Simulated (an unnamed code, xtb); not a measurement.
One start relaxed at several levels (xtb for GFN2-xTB, else the unnamed code in def2-TZVP; the unnamed code runs restricted): MnO2Cl3, start shape: trigonal bipyramidal, trans O/O.

```xyz
6

Mn     0.0000     0.0000     0.0000
O      0.5886     1.2476     1.3132
O     -0.5886    -1.2476    -1.3132
Cl    -0.1313     1.8303    -1.6800
Cl    -1.9803    -0.5439     1.4043
Cl     2.1116    -1.2863     0.2757
```
Charge 0, spin multiplicity 1.

Saddle points are followed down their imaginary modes. Bonds are judged by distance (1.2 times the sum of covalent radii, 1.32 for bridging hydrogen, 1.5 where pieces are held stiffly; atoms across a flat four-ring of two O, N, S or halogen bridges, and doubly bridged s-block atoms, are not joined).

| level | first stationary point | lowering from it (kcal/mol) | final structure | point group | Cl–Mn bonds (Å) | Mn–O bonds (Å) | lowest mode (cm⁻¹) | rough cost (core-s, shared machine) |
|---|---|---|---|---|---|---|---|---|
| GFN2-xTB | minimum | 0.0 | same bonds, trigonal bipyramidal, trans O/O | D3h | 2.090 | 1.479 | 75 | - |
| PBE0-D3(BJ) | saddle of order 2, 210i, 209i cm⁻¹ | 4.0 | same bonds, five-coordinate with largest angles of 148° and 133° | C2v | 2.061 to 2.180 | 1.581 | 96 | 1000 |

GFN2-xTB: Another start of this set ends 7.52 kcal/mol lower at this level (five-coordinate with largest angles of 158° and 123°, trans Cl/Cl; that end against this one: Cl–Mn 2.11/2.22 against 2.09 Å; sorted bond angles differing by up to 57°; C2v).
PBE0-D3(BJ): Another start of this set ends 31.7 kcal/mol lower at this level (five-coordinate with largest angles of 132° and 132°, with the two O atoms joined into a side-on O2 ligand, O–O bond 1.33 Å; Cs).
